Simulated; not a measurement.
A nudged elastic band was laid between two geometries of CH7N3Si (12 atoms, charge 0, multiplicity 1).

Computed with RKS B3LYP-D4/def2-SVP.

* movable images: 5
* climbing image: yes
* spring: 5.0 eV/Å²
* optimiser: quadratic models (default)
* start path: IDPP
* force threshold: 0.05 eV/Å
* iteration limit: 60
* end points: relaxed

Image 0:

```xyz
12
Properties=species:S:1:pos:R:3
N -0.711 1.346 -0.222
C 0.091 0.199 0.124
N 1.193 0.491 1.005
N 0.368 -0.683 -1.043
Si -0.802 -1.440 0.023
H -0.140 2.014 -0.752
H -0.985 1.832 0.633
H 1.621 -0.367 1.350
H 1.928 0.974 0.475
H 0.125 -0.298 -1.956
H -2.254 -1.430 -0.284
H -0.356 -2.695 0.681
```

Image 6:

```xyz
12
Properties=species:S:1:pos:R:3
N -0.768 1.346 -0.022
C 0.140 0.229 0.042
N 1.420 0.550 0.624
N 0.288 -0.535 -1.203
Si -0.709 -1.458 -0.091
H -0.229 2.183 -0.263
H -1.193 1.527 0.886
H 1.369 0.619 1.640
H 2.109 -0.159 0.382
H -0.060 -0.068 -2.039
H -2.179 -1.552 -0.293
H -0.112 -2.737 0.371
```

Problem. What changes between the two ends?

Solution. No bond is made or broken. The dihedral Si5–C2–N3–H8 goes from 18 to -80°.

Problem. What energy profile does the band end with?

Solution. It converged. The highest image is number 3 of 0 to 6, 2.2 kJ/mol above the first end and 6.4 kJ/mol above the last; the last end lies 4.1 kJ/mol below the first. A vibrational analysis at the climbing image gives one clearly imaginary mode, 196i cm⁻¹: a first-order saddle point.

```json
{"image": "0", "path coordinate (Å)": "0.00", "energy (kJ/mol)": "0.0", "dihedral Si5–C2–N3–H8 (°)": "18"}
{"image": "1", "path coordinate (Å)": "0.29", "energy (kJ/mol)": "0.6", "dihedral Si5–C2–N3–H8 (°)": "5"}
{"image": "2", "path coordinate (Å)": "0.58", "energy (kJ/mol)": "1.7", "dihedral Si5–C2–N3–H8 (°)": "-9"}
{"image": "3", "path coordinate (Å)": "0.87", "energy (kJ/mol)": "2.2", "dihedral Si5–C2–N3–H8 (°)": "-24"}
{"image": "4", "path coordinate (Å)": "1.26", "energy (kJ/mol)": "0.8", "dihedral Si5–C2–N3–H8 (°)": "-44"}
{"image": "5", "path coordinate (Å)": "1.64", "energy (kJ/mol)": "-2.4", "dihedral Si5–C2–N3–H8 (°)": "-62"}
{"image": "6", "path coordinate (Å)": "2.02", "energy (kJ/mol)": "-4.1", "dihedral Si5–C2–N3–H8 (°)": "-80"}
```

Problem. What is the geometry of the highest image?

Solution. 
```xyz
12
Properties=species:S:1:pos:R:3
N -0.801 1.351 -0.119
C 0.093 0.238 0.101
N 1.276 0.526 0.886
N 0.362 -0.537 -1.144
Si -0.696 -1.446 -0.073
H -0.253 2.132 -0.496
H -1.141 1.686 0.784
H 1.419 -0.153 1.630
H 2.098 0.471 0.281
H -0.013 -0.099 -1.985
H -2.151 -1.542 -0.338
H -0.115 -2.682 0.509
```

Problem. What are the harmonic wavenumbers there?

Solution. 196i, 206, 250, 351, 419, 455, 515, 571, 611, 659, 719, 733, 806, 890, 914, 974, 1080, 1157, 1208, 1238, 1312, 1620, 1630, 2242, 2263, 3425, 3487, 3533, 3534, 3578 cm⁻¹.

The band took 6 iterations and of the order of 5 core-minutes.

Time of the run: 2.6 min on 2 threads of Arm Neoverse N1, on a shared host, peak memory 0.24 GiB.
